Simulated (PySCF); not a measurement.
Computed with PBE-D3(BJ)/def2-TZVP // r2SCAN-D4/def2-SVP (PySCF). Gas-phase values, no solvent. One relaxed conformer stands for a flexible species; it need not be the lowest. 

Reference species: [Zr(OCH3)4] (neutral, multiplicity 1).

```
Item    Result
----  --------
LUMO  -0.53 eV
HOMO  -6.00 eV
```

Changed species: [Zr(OCH3)2(Br)2] (2 of 4 OCH3 replaced by Br; the reference has 0 of 4 OCH3 replaced by Br).

**Question.** Predict the effect on the LUMO and HOMO.

**Answer.** the LUMO falls by 1.63 eV, to -2.16 eV; the HOMO falls by 0.86 eV, to -6.86 eV.
